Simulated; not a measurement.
GaMe2Ph (C₈H₁₁Ga) was relaxed with PBE-D4 (def2-SVP) in these states: charge -1 doublet, neutral singlet. The geometries follow in no particular order.

A:

Cartesian coordinates in Å:
```
Ga 0.3368 -0.0436 -1.5346
C -1.0264 0.6173 -2.8155
H -1.4925 1.5577 -2.4556
H -1.8416 -0.1320 -2.9100
H -0.6083 0.7913 -3.8266
C 2.1024 -0.7579 -2.0897
H 2.3527 -1.6844 -1.5327
H 2.8944 -0.0152 -1.8532
H 2.1515 -0.9714 -3.1756
C -0.0867 0.0107 0.3948
C 0.8681 -0.3757 1.3654
C 0.5730 -0.3340 2.7376
C -0.6949 0.0913 3.1674
C -1.6613 0.4775 2.2239
C -1.3553 0.4382 0.8540
H 1.8663 -0.7185 1.0440
H 1.3314 -0.6376 3.4770
H -0.9309 0.1226 4.2430
H -2.6558 0.8119 2.5601
H -2.1228 0.7519 0.1261
```

B:

```
atom   x (Å)   y (Å)   z (Å)
 Ga1   0.047  -0.594   1.609
  C2   1.538   0.419   2.575
  H3   1.381   1.519   2.545
  H4   2.526   0.212   2.101
  H5   1.617   0.125   3.644
  C6   0.402  -2.604   1.480
  H7   1.366  -2.804   0.955
  H8  -0.397  -3.134   0.915
  H9   0.467  -3.080   2.483
 C10  -0.380   0.211  -0.183
 C11  -0.944  -0.552  -1.245
 C12  -1.307   0.015  -2.475
 C13  -1.123   1.393  -2.709
 C14  -0.565   2.180  -1.680
 C15  -0.208   1.599  -0.456
 H16  -1.101  -1.636  -1.098
 H17  -1.735  -0.623  -3.270
 H18  -1.409   1.845  -3.674
 H19  -0.404   3.261  -1.844
 H20   0.228   2.246   0.328
```

**Question.** Judge from the bond lengths which geometry belongs to which state (an estimate).

**Answer.** A is the neutral singlet (Ga1–C2 1.984 Å, Ga1–C6 1.984 Å, Ga1–C10 1.976 Å); B is the charge -1 doublet (Ga1–C2 2.046 Å, Ga1–C6 2.046 Å, Ga1–C10 2.011 Å).

At PBE-D4/def2-SVP the highest occupied level of the relaxed charge -1 doublet lies above zero (up to 1.77 eV). Energy differences put its binding near zero (0.02 eV; each at its own geometry, to the charge 0 singlet, at PBE0-D4/def2-TZVP), which leaves it undecided.

Time and hardware: of two timed runs behind this (PBE-D4/def2-SVP relaxation; inputs of 20 atoms), the shorter took 7.5 s of wall time and the longer 72 s, on one NVIDIA H100 GPU, with 2 threads of AMD EPYC 7R13. Launch command: `dft run in.yaml --threads 2 --pin off --events-out ev --progress --plain --max-ram 32768MiB --backend cuda --devices 0, --max-vram 18GiB`. The hosts and some GPUs were shared, so the times are rough. The program was a development build.
